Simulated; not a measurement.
Reactions of C2H7AlBF (`C[BH][Al]([CH3])[F]`).

Computed with an electronic-structure code on PBE0-D4/def2-TZVP structures; ΔE is electronic, products minus reactants. CCSD(T)/CBS adds triple-zeta CCSD(T) − MP2 to the extrapolated MP2 energy (def2 sets, frozen cores). This one scheme is used for every species, atoms too. DFT in def2-TZVPP. No spin–orbit coupling; open shells (•) take unrestricted orbitals. Spin–orbit coupling would lower the free atoms: a little for Al, B, C, F. Elements past krypton have def2 core potentials. Bonds to Ge, I are less sure, by a few kJ/mol each and by 10 to 20 or more in all where they break to atoms, as the def2 sets lack core-valence functions. Scalar relativity is left out up to krypton. Each species was taken in one conformer, which may not be the lowest.

| reaction | CCSD(T)/CBS(def2) (kcal/mol) |
| --- | --- |
| `C[BH][Al]([CH3])[F]` → `FBC[CH2][AlH2]` | 19.2 |
| `C[BH][Al]([CH3])[F]` + CH₃OH → `C[O][Al]([CH3])[F]` + `BC` | -41.4 |
| `C[BH][Al]([CH3])[F]` + `C[SiH2][AlH][OH]` → `C[SiH2][Al]([CH3])[OH]` + `C[BH][AlH][F]` | 0.4 |
| `C[BH][Al]([CH3])[F]` + H₂O → `C[BH][Al]([OH])[F]` + CH₄ | -35.4 |
| `C[BH][Al]([CH3])[F]` + `[OH][GeH3]` → `[CH3][Al]([F])[O][GeH3]` + `BC` | -46.2 |
| `C[BH][Al]([CH3])[F]` + CH₃NH₂ → `C[NH][Al]([CH3])[F]` + `BC` | ? |
| `C[BH][Al]([CH3])[F]` + HI → `[CH3][Al]([F])[I]` + `BC` | -46.1 |
| `C[BH][Al]([CH3])[F]` + H₂S → `[CH3][Al]([F])[SH]` + `BC` | ? |
| `C[BH][Al]([CH3])[F]` → `C[BH][AlH][F]` + `[CH2]` (triplet) | 115.3 |
| `C[BH][Al]([CH3])[F]` → Al• + B• + 2 C• + F• + 7 H• | ? |

Problem. Fill in the missing values. (Best estimate.)

Solution. Computed: `C[BH][Al]([CH3])[F]` + CH₃NH₂ → `C[NH][Al]([CH3])[F]` + `BC`: -30.6 kcal/mol; `C[BH][Al]([CH3])[F]` + H₂S → `[CH3][Al]([F])[SH]` + `BC`: -36.2 kcal/mol; `C[BH][Al]([CH3])[F]` → Al• + B• + 2 C• + F• + 7 H•: +1059.5 kcal/mol.

Largest T1 diagnostic: 0.018, for Al•.

Wall-clock times of runs on species here (2 to 14 atoms): PBE0-D4/def2-TZVPP single point (20 runs), 0.2 to 4.5 s each; PBE0-D4/def2-TZVP relaxation (20 runs), 0.6 s to 2.4 min each; CCSD(T)/def2-TZVPP single point (20 runs), 0.3 s to 8.5 min each; PBE0-D4/def2-TZVP vibrational analysis (18 runs), 0.8 s to 4.7 min each. They ran on 2 to 4 threads of various AMD EPYC, Arm Neoverse and Intel Xeon processors (where recorded). Some hosts were shared, and the program was a development build.
